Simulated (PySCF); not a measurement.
Ligand exchange on a metal centre used in film growth or etching (Hf CH3-H). Gas-phase values, no solvent. One relaxed conformer stands for each flexible species; it need not be the lowest.

All values below come from B3LYP-D3(BJ)/def2-TZVP // r2SCAN-D4/def2-SVP run with PySCF. B3LYP has the VWN-RPA correlation part, as in Gaussian. 

```csv
species,coordination number,mean distance from the central atom to its bonded neighbours (Å),HOMO (eV),HOMO–LUMO gap (eV)
1 of 4 CH3 replaced by H ([Hf(CH3)3(H)]),4,2.120,-7.34,6.39
2 of 4 CH3 replaced by H,4,2.027,-7.57,6.08
4 of 4 CH3 replaced by H,4,1.847,-8.27,5.93
```
